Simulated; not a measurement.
C2H4AlClO can be A, `O[CH]1[CH2][Al]1[Cl]`, or B, `O/[C]([AlH2])=C\Cl`.

Program: an electronic-structure code. Geometries: PBE0-D4/def2-TZVP. ΔE: electronic, gas phase. CCSD(T)/CBS is the MP2 limit (def2-TZVPP, def2-QZVPP) plus CCSD(T) − MP2 in def2-TZVPP, frozen cores. DFT in def2-TZVPP. B3LYP here is the variant with VWN-RPA as its local correlation; programs differ in this. One conformer a species, not always the lowest.

A:

```xyz
9

O     0.933    1.133    1.053
C    -0.146    0.509    0.410
C     0.021   -1.049    0.267
Al   -0.430   -0.188   -1.358
Cl   -0.778   -0.234   -3.411
H     0.866    2.080    0.908
H    -1.100    0.719    0.914
H    -0.454   -1.678    1.016
H     1.089   -1.290    0.201
```

B:

Z-matrix (Å, degrees):
```
C
Al 1 1.955
C 1 1.340 2 116.3
O 1 1.351 2 120.9 3 180.0
H 2 1.581 1 121.4 3 -180.0
H 2 1.583 1 115.0 3 0.0
Cl 3 1.733 1 121.6 2 180.0
H 3 1.080 1 123.8 2 -0.0
H 4 0.970 1 108.8 2 -180.0
```

(1) Which isomer does CCSD(T)/CBS put lower? Give the gap. (An estimate is asked.)

(2) Give E(B) − E(A) in kJ/mol with CCSD(T)/def2-TZVPP, PBE0-D4, B3LYP-D4, r2SCAN-D4, HF/def2-TZVPP, PBE-D4, B3LYP. (An estimate is asked.)

Largest T1 diagnostic: 0.013.

## Answers

(1) The calculation gave: A, by 85.8 kJ/mol.

(2) Computed: CCSD(T)/def2-TZVPP 82.8, PBE0-D4 88.5, B3LYP-D4 70.5, r2SCAN-D4 87.3, HF/def2-TZVPP 65.5, PBE-D4 81.1, B3LYP 74.9. None reverses the order clearly.

In def2-TZVPP, CCSD(T) changes the Hartree–Fock value by +17.2 kJ/mol (the triples alone add −2.3 kJ/mol) and MP2 changes it by +25.8 kJ/mol. From PBE to PBE0 (25 % exact exchange), in def2-TZVPP and without D4, E(B) − E(A) moves by +7.0 kJ/mol.

Wall-clock times of runs on species here (9 atoms): PBE-D4/def2-TZVPP single point (2 runs), 1.9 to 2.4 s each; PBE0-D4/def2-TZVPP single point (2 runs), 2.5 to 2.8 s each; B3LYP-D4/def2-TZVPP single point (2 runs), 4.1 to 4.2 s each; MP2/def2-QZVPP single point (2 runs), 15 to 18 s each; PBE0-D4/def2-TZVP relaxation (2 runs), 22 to 42 s each; CCSD(T)/def2-TZVPP single point (2 runs), 78 to 95 s each. They ran on 4 threads of Arm Neoverse V1 or Arm Neoverse V2. The hosts were shared with other jobs. The program was a development build.
